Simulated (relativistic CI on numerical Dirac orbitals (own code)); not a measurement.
# Fr III: q coefficients and field-shift factors

These numbers are calculated, not measured: Dirac-Coulomb-Breit CI, separate exchange-only KLI orbitals for each configuration, valence Slater integrals scaled by 0.85, P86 correlation energy added to each configuration, derivatives by finite differences, QED left out (own radial code, finite nucleus).

CI space (outside the closed core [Xe] 4f14 5d10): 6s2 6p5, 6s2 6p4 6d, 6s 6p6, 6s2 6p4 6f, 6s2 6p4 7s, 6s2 6p4 7p. The list is cut by size and lacks configurations that can hold low levels.

With x = (α/α₀)² − 1 an excitation energy changes as ω = ω₀ + qx; K = 2q/ω₀ is the relative enhancement. Terms are leading LS components, so labels can repeat. The field-shift factor is F = δν/δ⟨r²⟩ for the transition from the lowest level.

Lowest level 6s2 6p5 2P°_3/2.

```tsv
Level	ω₀ (cm⁻¹)	q (cm⁻¹)	F (GHz/fm²)
6s2 6p5 2P°_1/2	40813.9	57960	-20.4
6s2 6p4 7s 4P_5/2	111226.7	-21060	70.7
6s2 6p4 6d 4D_3/2	111495.0	-1665	19.1
6s2 6p4 6d 4D_5/2	111731.8	-5620	28.8
6s2 6p4 6d 4D_7/2	112583.3	151.3	18.9
6s2 6p4 6d 2P_1/2	112758.1	-1466	17.7
6s2 6p4 7s 2P_3/2	113398.0	-23560	73.2
6s2 6p4 6d 4F_9/2	115412.5	-1966	20.3
6s2 6p4 6d 2S_1/2	115696.2	4188	0.773
6s2 6p4 6d 2F_7/2	117708.9	-2872	19.6
6s2 6p4 6d 2D_3/2	125791.3	-1616	21.4
6s2 6p4 7s 2S_1/2	127208.5	-19240	65.3
6s2 6p4 6d 2D_5/2	129680.4	-782.3	20.7
```

For a near-neutral ion this model can misplace configurations by up to about 10,000 cm⁻¹ (more where the count of f electrons changes) and terms by 10 to 25 % of their spread. Rates follow the energies as ν³ (E1, M1) or ν⁵ (E2), so they and the lifetimes can be off by large factors. The fine structure of a lone outer electron comes out too small, for d and f at times inverted, and misplaced configurations move strength between like terms.

Question: Which transition from the lowest level has the largest |K|?

Answer: 6s2 6p5 2P°_1/2 at 40813.9 cm⁻¹, K = 2.84.
